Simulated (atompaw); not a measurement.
## PBE PAW (atompaw) dataset for oxygen (O), scalar-relativistic all-electron reference.

```json
{"Element": "oxygen (O)", "Generator": "atompaw 4.2.0.5", "Type": "PAW", "Functional": "PBE", "Relativity": "scalar-relativistic", "Frozen core": "[He]", "Valence charge": "6", "Reference configuration": "2s2 2p2 (charge +2)", "Partial waves": "2s (bound): rc 0.75 bohr; 2s channel at -3.85 Ry: rc 0.75 bohr; 2p (bound): rc 1.80 bohr; 2p channel at -2.3 Ry: rc 1.80 bohr; 3d channel at -0.05 Ry: rc 1.80 bohr; 3d channel at 0.45 Ry: rc 1.80 bohr", "Local potential": "ultrasoft scheme with l = 3 at 1 Ry, radius 1.45 bohr", "Core correction": "smooth core density matched at 1.75 bohr", "Augmentation charge": "besselshape compensation charge, radius 1.45 bohr; PAW radius 1.80 bohr; waves and projectors: custom polynom gramschmidtortho"}
```

Q: Estimate the cutoffs (Ry, on a coarse ladder) from which the occupation-weighted sum of valence levels, in a spherical-Bessel basis at the reference potential, stays within 10 and 1 mRy of its value at 400 Ry.

A: 80 Ry and 110 Ry.

Q: Does the potential have ghost states?

A: Ghost state, extra bound levels that the all-electron valence spectrum of the same l lacks: s at -106.6 eV. A true bound ghost makes a file unfit for plane-wave use.

Q: Is the overlap operator S = 1 + Σ q|β⟩⟨β| positive definite (Bessel basis up to 400 Ry)?

A: Yes: its lowest eigenvalue is 0.93 (s channel).

Q: Which valence shell sets the plane-wave cutoff?

A: 2s: its level needs 100 Ry to come within 1 mRy, against 25 Ry for 2p.

Timing: the atompaw run behind this took 1.1 s on one thread (processor not recorded).
